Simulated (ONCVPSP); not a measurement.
# Building the ONCV potential for caesium (PBE, scalar-relativistic).

Input for ONCVPSP 4.0.1:

```
# ATOM AND REFERENCE CONFIGURATION
# atsym  z   nc   nv     iexc    psfile
  Cs 55.00    9    3        4      upf
#
#   n    l    f
    1    0    2.00
    2    0    2.00
    2    1    6.00
    3    0    2.00
    3    1    6.00
    3    2   10.00
    4    0    2.00
    4    1    6.00
    4    2   10.00
    5    0    2.00
    5    1    6.00
    6    0    1.00
#
# PSEUDOPOTENTIAL AND OPTIMIZATION
# lmax
    2
#
#   l,   rc,      ep,       ncon, nbas, qcut
    0    2.55    0.00    4    7    3.80
    1    3.35    0.00    4    9    5.10
    2    3.00    0.13    3    7    2.90
#
# LOCAL POTENTIAL
# lloc, lpopt,  rc(5),   dvloc0
    4    5    2.45    1.00
#
# VANDERBILT-KLEINMAN-BYLANDER PROJECTORs
# l, nproj, debl
    0    2    2.40
    1    2    3.70
    2    2    3.00
#
# MODEL CORE CHARGE
# icmod, fcfact, rcfact
    0    0.00    0.00
#
# LOG DERIVATIVE ANALYSIS
# epsh1, epsh2, depsh
   -2.00    5.00    0.02
#
# OUTPUT GRID
# rlmax, drl
    6.00    0.01
#
# TEST CONFIGURATIONS
# ncnf
    4
# nvcnf
#   n    l    f
    3
    5    0    2.00
    5    1    6.00
    6    0    0.00
#
    3
    5    0    2.00
    5    1    6.00
    6    0    0.50
#
    4
    5    0    2.00
    5    1    6.00
    6    0    0.00
    6    1    1.00
#
    3
    5    0    1.00
    5    1    6.00
    6    0    1.00
#
```

Command:

```bash
oncvpsp.x < Cs.dat > Cs.out
```

Output (shortened: citation, most of the input echo, consistency checks and plot data are left out):

```
ONCVPSP  (Optimized Norm-Conservinng Vanderbilt PSeudopotential)
scalar-relativistic version 4.0.1

#   n    l    f        energy (Ha)
    1    0    2.00    -1.3156316E+03
    2    0    2.00    -2.0636953E+02
    2    1    6.00    -1.8511681E+02
    3    0    2.00    -4.2903086E+01
    3    1    6.00    -3.6064756E+01
    3    2   10.00    -2.6030661E+01
    4    0    2.00    -8.0956195E+00
    4    1    6.00    -5.9097140E+00
    4    2   10.00    -2.7285956E+00
    5    0    2.00    -9.8238832E-01
    5    1    6.00    -4.9678609E-01
    6    0    1.00    -7.6670109E-02

Reference configufation results
  iterations    27
  all-electron total energy (Ha)   -7.78693031D+03

Begin loop to  construct optimized pseudo wave functions
and semi-local pseudopoentials for all angular momenta

Calculating optimized projector #   1

 for l=   0

    Fraction of norm inside rc  0.906203
    Optimizing pswf for qcut=   3.79 a_B^-1,  ecut=   7.20 Ha
    Residual kinetic energy error=  2.07D-04 Ha

    Energy error per electron        Cutoff
         Ha          eV             Ha
         0.01000     0.27211        4.15
         0.00100     0.02721        6.08
         0.00010     0.00272       10.70
         0.00001     0.00027       19.53

Calculating optimized projector #   2

 for l=   0

    Fraction of norm inside rc  0.035369
    Optimizing pswf for qcut=   3.79 a_B^-1,  ecut=   7.20 Ha
    Residual kinetic energy error=  7.68D-05 Ha

    Energy error per electron        Cutoff
         Ha          eV             Ha
         0.01000     0.27211        1.37
         0.00100     0.02721        5.01
         0.00010     0.00272        7.12
         0.00001     0.00027       13.82

   Wellstate for l =  1  n =  9
     eigenvalue =   3.2032
     asymptotic potential =   3.7032
     half-point radius =  5.4904

Calculating optimized projector #   1

 for l=   1

    Fraction of norm inside rc  0.936337
    Optimizing pswf for qcut=   5.10 a_B^-1,  ecut=  13.01 Ha
    Residual kinetic energy error=  8.00D-10 Ha

    Energy error per electron        Cutoff
         Ha          eV             Ha
         0.01000     0.27211        2.92
         0.00100     0.02721        3.90
         0.00010     0.00272        4.97
         0.00001     0.00027        6.11

Calculating optimized projector #   2

 for l=   1

    Fraction of norm inside rc  0.186367
    Optimizing pswf for qcut=   5.10 a_B^-1,  ecut=  13.01 Ha
    Residual kinetic energy error=  4.70D-06 Ha

    Energy error per electron        Cutoff
         Ha          eV             Ha
         0.01000     0.27211        5.61
         0.00100     0.02721        6.92
         0.00010     0.00272        8.40
         0.00001     0.00027       11.56

WARNING wellstate: moderately localized bound state found for n= 5 l=  2
WARNING scattering state with energy  0.05000000
WARNING will be used for the first projector

   Wellstate for l =  2  n =  5
     eigenvalue =   0.0500
     asymptotic potential =   0.5500
     half-point radius =  5.6375

   Wellstate for l =  2  n =  8
     eigenvalue =   3.0500
     asymptotic potential =   3.5500
     half-point radius =  4.9049

Calculating optimized projector #   1

 for l=   2

    Fraction of norm inside rc  0.498632
    Optimizing pswf for qcut=   2.90 a_B^-1,  ecut=   4.22 Ha
    Residual kinetic energy error=  5.37D-04 Ha

    Energy error per electron        Cutoff
         Ha          eV             Ha
         0.01000     0.27211        2.75
         0.00100     0.02721        3.92
         0.00010     0.00272        8.13
         0.00001     0.00027       21.09

Calculating optimized projector #   2

 for l=   2

    Fraction of norm inside rc  0.220130
    Optimizing pswf for qcut=   2.90 a_B^-1,  ecut=   4.22 Ha
    Residual kinetic energy error=  3.06D-01 Ha

    Energy error per electron        Cutoff
         Ha          eV             Ha
         0.01000     0.27211        5.87
         0.00100     0.02721       17.28
         0.00010     0.00272       28.41
         0.00001     0.00027       49.24

Construct Vanderbilt / Kleinmman-Bylander projectors

B matrix Hermiticity error, ll=   0
   1   2    3.8388E-05

  Orthonormal projector coefficients  2.3390E+00 -1.8653E-01

B matrix Hermiticity error, ll=   1
   1   2   -2.0127E-04

  Orthonormal projector coefficients  1.0910E+00 -1.5075E-01

B matrix Hermiticity error, ll=   2
   1   2    7.8155E-05

  Orthonormal projector coefficients  2.0712E+00 -2.3940E-01

Pseudoatom total energy  -20.420655

Diagnostic tests using Vanderbilt-Kleinman-Bylander pseudopotentials
  1 or more projectors used as specified by nproj input data

   l    rcore       rmatch      e in        delta e   norm test  slope test

   0   2.5501920   2.6276214  -0.9823883  -0.0000001   1.0000862   1.0000857
   0   2.5501920   2.6276214  -0.0766701   0.0000005   1.0000172   1.0000151

   1   3.3579946   3.4599506  -0.4967861   0.0000000   1.0000302   1.0000301
   1   3.3579946   3.4599506   3.2032139   0.0000459   1.0000296   1.0000296

   2   3.0152015   3.1067496   0.0500000  -0.0000345   0.9999981   0.9999981
   2   3.0152015   3.1067496   3.0500000  -0.0000809   1.0000400   1.0000400

 Testing for bound ghosts
   n   l    E NL Schr. Eq   E Basis Diag.   E Cutoff

   1   0       -0.982388       -0.982387     29.18
   2   0       -0.076670       -0.034121     29.18

   2   1       -0.496786       -0.496786     35.20

   3   2       -0.014110        0.002610     28.30

 Testing for highly-localized positive-energy ghosts
       l    <radius>/rc     E Basis Diag.   E Cutoff

Test configuration 0

   n   l     f        eae           eps        diff
   1   0  2.0000-1315.63155472
   2   0  2.0000 -206.36953090
   2   1  6.0000 -185.11681174
   3   0  2.0000  -42.90308616
   3   1  6.0000  -36.06475557
   3   2 10.0000  -26.03066084
   4   0  2.0000   -8.09561948
   4   1  6.0000   -5.90971403
   4   2 10.0000   -2.72859562
   5   0  2.0000   -0.98238832   -0.98238840   -8.08D-08
   5   1  6.0000   -0.49678609   -0.49678607    2.52D-08
   6   0  1.0000   -0.07667011   -0.07666959    5.15D-07

    Total energies and differences
      AE_ref= -7.78693031D+03  AE_tst= -7.78693031D+03  dif=  0.00D+00
      PS_ref= -2.04206546D+01  PS_tst= -2.04206546D+01  dif= -2.84D-14
      PSP excitation error=  2.84D-14

Test configuration 1

   n   l     f        eae           eps        diff
   1   0  2.0000-1315.82460355
   2   0  2.0000 -206.56249833
   2   1  6.0000 -185.30976430
   3   0  2.0000  -43.09603761
   3   1  6.0000  -36.25770439
   3   2 10.0000  -26.22361763
   4   0  2.0000   -8.28834043
   4   1  6.0000   -6.10238398
   4   2 10.0000   -2.92114000
   5   0  2.0000   -1.17371570   -1.17360448    1.11D-04
   5   1  6.0000   -0.68612046   -0.68597768    1.43D-04

    Total energies and differences
      AE_ref= -7.78693031D+03  AE_tst= -7.78678833D+03  dif=  1.42D-01
      PS_ref= -2.04206546D+01  PS_tst= -2.02786752D+01  dif=  1.42D-01
      PSP excitation error=  7.98D-07

Test configuration 2

   n   l     f        eae           eps        diff
   1   0  2.0000-1315.72140573
   2   0  2.0000 -206.45934914
   2   1  6.0000 -185.20662506
   3   0  2.0000  -42.99289667
   3   1  6.0000  -36.15456517
   3   2 10.0000  -26.12047336
   4   0  2.0000   -8.18534318
   4   1  6.0000   -5.99941888
   4   2 10.0000   -2.81825321
   5   0  2.0000   -1.07160835   -1.07157778    3.06D-05
   5   1  6.0000   -0.58532635   -0.58528249    4.39D-05
   6   0  0.5000   -0.14088201   -0.14087562    6.39D-06

    Total energies and differences
      AE_ref= -7.78693031D+03  AE_tst= -7.78687627D+03  dif=  5.40D-02
      PS_ref= -2.04206546D+01  PS_tst= -2.03666060D+01  dif=  5.40D-02
      PSP excitation error= -1.80D-06

Test configuration 3

   n   l     f        eae           eps        diff
   1   0  2.0000-1315.67832270
   2   0  2.0000 -206.41633766
   2   1  6.0000 -185.16358966
   3   0  2.0000  -42.94996069
   3   1  6.0000  -36.11162617
   3   2 10.0000  -26.07753464
   4   0  2.0000   -8.14242884
   4   1  6.0000   -5.95649331
   4   2 10.0000   -2.77530781
   5   0  2.0000   -1.02874967   -1.02747185    1.28D-03
   5   1  6.0000   -0.54196213   -0.54073128    1.23D-03
   6   1  1.0000   -0.04760670   -0.04769440   -8.77D-05

    Total energies and differences
      AE_ref= -7.78693031D+03  AE_tst= -7.78687993D+03  dif=  5.04D-02
      PS_ref= -2.04206546D+01  PS_tst= -2.03707456D+01  dif=  4.99D-02
      PSP excitation error=  4.79D-04

Test configuration 4

   n   l     f        eae           eps        diff
   1   0  2.0000-1316.07288693
   2   0  2.0000 -206.80760847
   2   1  6.0000 -185.55490609
   3   0  2.0000  -43.34007541
   3   1  6.0000  -36.50172712
   3   2 10.0000  -26.46773890
   4   0  2.0000   -8.52730272
   4   1  6.0000   -6.34041604
   4   2 10.0000   -3.15601258
   5   0  1.0000   -1.35535859   -1.35704630   -1.69D-03
   5   1  6.0000   -0.84508287   -0.84658654   -1.50D-03
   6   0  1.0000   -0.27258316   -0.27252464    5.85D-05

    Total energies and differences
      AE_ref= -7.78693031D+03  AE_tst= -7.78576598D+03  dif=  1.16D+00
      PS_ref= -2.04206546D+01  PS_tst= -1.92553197D+01  dif=  1.17D+00
      PSP excitation error= -9.97D-04
```

The run took about 11 s on one core of a shared server CPU.
